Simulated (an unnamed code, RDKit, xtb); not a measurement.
System: SbCl3, charge 0, multiplicity 1. SMILES: [Cl][Sb]([Cl])[Cl]

Atoms: Sb1, Cl2, Cl3, Cl4. Bonds: Sb1-Cl2, Sb1-Cl3, Sb1-Cl4.

Optimised bond lengths (Å) and angles (degrees) at several levels: GFN-FF with xtb; UFF with RDKit; GFN1-xTB with xtb; GFN2-xTB with xtb; B3LYP-D3(BJ)/def2-TZVP with the unnamed code.

```json
[
 {"coordinate": "Sb1-Cl2", "GFN-FF": "2.320", "UFF": "2.404", "GFN1-xTB": "2.340", "GFN2-xTB": "2.356", "B3LYP-D3(BJ)/def2-TZVP": "2.359"},
 {"coordinate": "Cl2-Sb1-Cl3", "GFN-FF": "89.7", "UFF": "91.6", "GFN1-xTB": "97.6", "GFN2-xTB": "94.9", "B3LYP-D3(BJ)/def2-TZVP": "97.9"}
]
```
